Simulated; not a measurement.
Task: The mean radii <r> (bohr) of the occupied orbitals of an atom or ion are listed with their occupations. Calculated with a radial shooting solver on a logarithmic mesh with Libxc functionals: Dirac Kohn-Sham, PBE, spin-unpolarised, spherical densities, finite nucleus; Fermi nuclear charge, rms radius of each element as measured or else 0.836 A^(1/3) + 0.57 fm.

orbital  occ.      <r>
1s1/2       2  0.01088
2s1/2       2  0.04470
2p1/2       2  0.03523
2p3/2       4  0.04757
3s1/2       2   0.1176
3p1/2       2   0.1093
3p3/2       4   0.1313
3d3/2       4   0.1122
3d5/2       6   0.1184
4s1/2       2   0.2528
4p1/2       2   0.2488
4p3/2       4   0.2898
4d3/2       4   0.2820
4d5/2       6   0.2933
4f5/2       6   0.2738
4f7/2       8   0.2791
5s1/2       2   0.5067
5p1/2       2   0.5181
5p3/2       4   0.6018
5d3/2       4   0.6469
5d5/2       6   0.6740
6s1/2       2    1.083
6p1/2       2    1.180
6p3/2       4    1.428
5f5/2       6   0.8514
5f7/2       8   0.8750
6d3/2       3    1.934

Name the element and its charge. Open shells, if any, fill j = l - 1/2 first.

Result: Z = 106, seaborgium, charge +3: Sg3+ in [Rn] 5f14 6d3. The 1s radius gives Z: for a bare nucleus <r> = (2 gamma + 1)/(2Z) with gamma = sqrt(1 - (Z/c)^2), 0.0107 bohr for Z = 106, and screening makes it slightly larger (0.01088 here). The occupations add up to 103, and the charge is Z minus that.

Timing: the calculation behind this took 0.27 s of wall time on one thread (processor not recorded).
